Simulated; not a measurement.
Spin states of Ta(O)F2 ([O]=[Ta]([F])[F]). Each multiplicity (2, 4) was relaxed separately from this start (or a copy with other small noise):

```xyz
4

Ta    -0.0272     0.0260     0.0090
O      1.6066    -0.5423    -0.3181
F     -0.6837    -0.4011     1.6471
F     -0.8957     0.9174    -1.3380
```

Charge 0. Energies are electronic, without zero-point terms. Only these multiplicities were tried. The multiplicity alone is fixed; the spatial state is the one that the search reached.

Problem. Give the order of the spin states from PBE0/def2-TZVP with def2 ECPs (unrestricted).

Solution. Doublet < quartet. The doublet lies lowest; the quartet follows 90.1 kcal/mol above it.

| state | ΔE (kcal/mol) | <S²> | point group | bonding | Hessian |
|---|---|---|---|---|---|
| doublet | 0.0 | 0.76 | C2v | same bonds, trigonal planar | very flat minimum (lowest mode 13 cm⁻¹; its symmetry is not resolved) |
| quartet | 90.1 | 3.75 | C2v | same bonds, trigonal planar | minimum |

- doublet: distances Ta1–O2 1.709 Å, Ta1–F3 1.881 Å, Ta1–F4 1.881 Å; angles at Ta1 114, 114, 132°.
- quartet: distances Ta1–O2 1.944 Å, Ta1–F3 1.886 Å, Ta1–F4 1.886 Å; angles at Ta1 105, 127, 128°.

Spin–orbit coupling is left out, which matters for heavy atoms.
